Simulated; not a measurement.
Problem. Rn, configuration [Rn] (the NIST ground configuration). Calculated with a radial shooting solver on a logarithmic mesh with Libxc functionals: scalar-relativistic Kohn-Sham, LDA (Slater exchange, Perdew-Wang correlation), spin-polarised, spherical densities, finite nucleus; Fermi nuclear charge, rms radius 5.6915 fm. Some entries of the table are withheld. Estimate them.

| orbital | occ. | eigenvalue (hartree) | <1/r> (bohr^-1) |
|---|---|---|---|
| 1s | 2 | -3618.954 | 109.1 |
| 2s | 2 | -659.1275 | 25.68 |
| 2p | 6 | -559.4090 | 22.17 |
| 3s | 2 | -161.6462 | 9.507 |
| 3p | 6 | -133.4362 | 8.502 |
| 3d | 10 | -106.2909 | 7.948 |
| 4s | 2 | -38.50299 | 4.122 |
| 4p | 6 | -29.25977 | 3.678 |
| 4d | 10 | -19.08010 | 3.317 |
| 4f | 14 | -7.97674 | 2.951 |
| 5s | 2 | (1) | 1.795 |
| 5p | 6 | -4.69928 | 1.546 |
| 5d | 10 | -1.70539 | 1.221 |
| 6s | 2 | (2) | 0.6980 |
| 6p | 6 | -0.29007 | 0.5173 |

Solution. 
(1) 5s eigenvalue (hartree): -7.40956
(2) 6s eigenvalue (hartree): -0.81358

Timing: the calculation behind this took 3.8 s of wall time on one thread (processor not recorded).
